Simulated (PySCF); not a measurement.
Isomers of C4H10FNSi2, mass 147.034 u with the commonest isotopes. Theory: PBE0/pcSseg-1 in PySCF (dipole) on a GFN2-xTB geometry, gas phase. One conformer each, none proved a minimum here; rigid rotors.

**Question.** Order these by radius of gyration √(Σ m r²/M), smallest first.
A. `[CH2:1]=[CH:2]/[CH:3]=[CH:4]/[N:5]([SiH3:6])[SiH2:7][F:8]` with C1–C2–C3–C4 180°, C3–C4–N5–Si6 -1°, C4–N5–Si7–F8 9°
B. `[F:1][SiH2:2][N:3]([CH2:4][SiH3:5])[C:6]1=[CH:7][CH2:8]1` with F1–Si2–N3–C4 23°, Si2–N3–C4–Si5 89°, Si2–N3–C6–C7 4°
C. `[N:1]#[C:2][CH2:3][SiH2:4][CH2:5][C@H:6]([F:7])[SiH3:8]` with C2–C3–Si4–C5 57°, C3–Si4–C5–C6 82°, Si4–C5–C6–F7 -43°
D. `[F:1][Si@H:2]1[SiH2:3][CH2:4][N:5]1[CH:6]1[CH2:7][CH2:8]1` with C4–N5–C6–C7 -168°, F1–Si2–Si3–C4 112°, Si2–Si3–C4–N5 -7°, Si3–C4–N5–C6 176°, N5–C6–C7–C8 110°
E. `[F:1][SiH2:2][N:3]([CH2:4][SiH3:5])[CH:6]1[CH:7]=[CH:8]1` with F1–Si2–N3–C4 -30°, Si2–N3–C4–Si5 -95°, Si2–N3–C6–C7 -3°
F. `[F:1][SiH2:2][N:3]1[CH2:4][SiH2:5][C:6]12[CH2:7][CH2:8]2` with F1–Si2–N3–C4 35°

**Answer.** D (2.098 Å), F (2.124 Å), E (2.151 Å), B (2.212 Å), C (2.399 Å), A (2.479 Å).

**Question.** Order these by rotational constant B, largest first.
A. `[F:1][Si@H:2]1[SiH2:3][CH2:4][N:5]1[CH:6]1[CH2:7][CH2:8]1` with C4–N5–C6–C7 -168°, F1–Si2–Si3–C4 112°, Si2–Si3–C4–N5 -7°, Si3–C4–N5–C6 176°, N5–C6–C7–C8 110°
B. `[F:1][SiH2:2][N:3]([CH2:4][SiH3:5])[CH:6]1[CH:7]=[CH:8]1` with F1–Si2–N3–C4 -30°, Si2–N3–C4–Si5 -95°, Si2–N3–C6–C7 -3°
C. `[F:1][SiH2:2][N:3]([CH2:4][SiH3:5])[C:6]1=[CH:7][CH2:8]1` with F1–Si2–N3–C4 23°, Si2–N3–C4–Si5 89°, Si2–N3–C6–C7 4°
D. `[F:1][SiH2:2][N:3]1[CH2:4][SiH2:5][C:6]12[CH2:7][CH2:8]2` with F1–Si2–N3–C4 35°
E. `[N:1]#[C:2][CH2:3][SiH2:4][CH2:5][C@H:6]([F:7])[SiH3:8]` with C2–C3–Si4–C5 57°, C3–Si4–C5–C6 82°, Si4–C5–C6–F7 -43°
F. `[CH2:1]=[CH:2]/[CH:3]=[CH:4]/[N:5]([SiH3:6])[SiH2:7][F:8]` with C1–C2–C3–C4 180°, C3–C4–N5–Si6 -1°, C4–N5–Si7–F8 9°

**Answer.** B (1307 MHz), C (1219 MHz), A (1122 MHz), D (1076 MHz), F (770.0 MHz), E (739.8 MHz).

**Question.** Order these by dipole moment, smallest first.
A. `[F:1][SiH2:2][N:3]1[CH2:4][SiH2:5][C:6]12[CH2:7][CH2:8]2` with F1–Si2–N3–C4 35°
B. `[N:1]#[C:2][CH2:3][SiH2:4][CH2:5][C@H:6]([F:7])[SiH3:8]` with C2–C3–Si4–C5 57°, C3–Si4–C5–C6 82°, Si4–C5–C6–F7 -43°
C. `[F:1][Si@H:2]1[SiH2:3][CH2:4][N:5]1[CH:6]1[CH2:7][CH2:8]1` with C4–N5–C6–C7 -168°, F1–Si2–Si3–C4 112°, Si2–Si3–C4–N5 -7°, Si3–C4–N5–C6 176°, N5–C6–C7–C8 110°
D. `[CH2:1]=[CH:2]/[CH:3]=[CH:4]/[N:5]([SiH3:6])[SiH2:7][F:8]` with C1–C2–C3–C4 180°, C3–C4–N5–Si6 -1°, C4–N5–Si7–F8 9°
E. `[F:1][SiH2:2][N:3]([CH2:4][SiH3:5])[C:6]1=[CH:7][CH2:8]1` with F1–Si2–N3–C4 23°, Si2–N3–C4–Si5 89°, Si2–N3–C6–C7 4°

**Answer.** E (0.27 D), C (2.02 D), D (2.23 D), A (2.53 D), B (4.05 D).

```json
{"SMILES": "F[SiH2]N(C[SiH3])C1=CC1", "point group": "C1", "Ia (u·Å²)": "343.32", "Ib (u·Å²)": "414.51", "Ic (u·Å²)": "680.63", "κ": "0.31", "μa (D)": "0.11", "μb (D)": "0.07", "μc (D)": "0.23"}
{"SMILES": "N#CC[SiH2]C[C@H](F)[SiH3]", "point group": "C1", "Ia (u·Å²)": "238.34", "Ib (u·Å²)": "683.13", "Ic (u·Å²)": "770.78", "κ": "-0.89", "μa (D)": "1.99", "μb (D)": "3.52", "μc (D)": "0.10"}
{"SMILES": "C=C/C=C/N([SiH3])[SiH2]F", "point group": "–", "Ia (u·Å²)": "253.37", "Ib (u·Å²)": "656.32", "Ic (u·Å²)": "896.78", "κ": "-0.71", "μa (D)": "1.35", "μb (D)": "1.77", "μc (D)": "0.16"}
{"SMILES": "F[SiH2]N(C[SiH3])C1C=C1", "point group": "C1", "Ia (u·Å²)": "338.18", "Ib (u·Å²)": "386.68", "Ic (u·Å²)": "636.15", "κ": "0.46", "μa (D)": "1.13", "μb (D)": "2.00", "μc (D)": "0.16"}
{"SMILES": "F[Si@H]1[SiH2]CN1C1CC1", "point group": "C1", "Ia (u·Å²)": "231.62", "Ib (u·Å²)": "450.55", "Ic (u·Å²)": "612.26", "κ": "-0.56", "μa (D)": "0.25", "μb (D)": "1.92", "μc (D)": "0.58"}
{"SMILES": "F[SiH2]N1C[SiH2]C12CC2", "point group": "C1", "Ia (u·Å²)": "224.43", "Ib (u·Å²)": "469.65", "Ic (u·Å²)": "632.43", "κ": "-0.62", "μa (D)": "2.45", "μb (D)": "0.30", "μc (D)": "0.57"}
```

Timing: 6 timed runs behind this (PBE0/pcSseg-1 NMR shielding; inputs of 18 atoms) needed 36 to 74 s of wall time each (median 54 s), on one thread of various Arm Neoverse and Intel Xeon processors. The hosts were shared, so the times are rough.
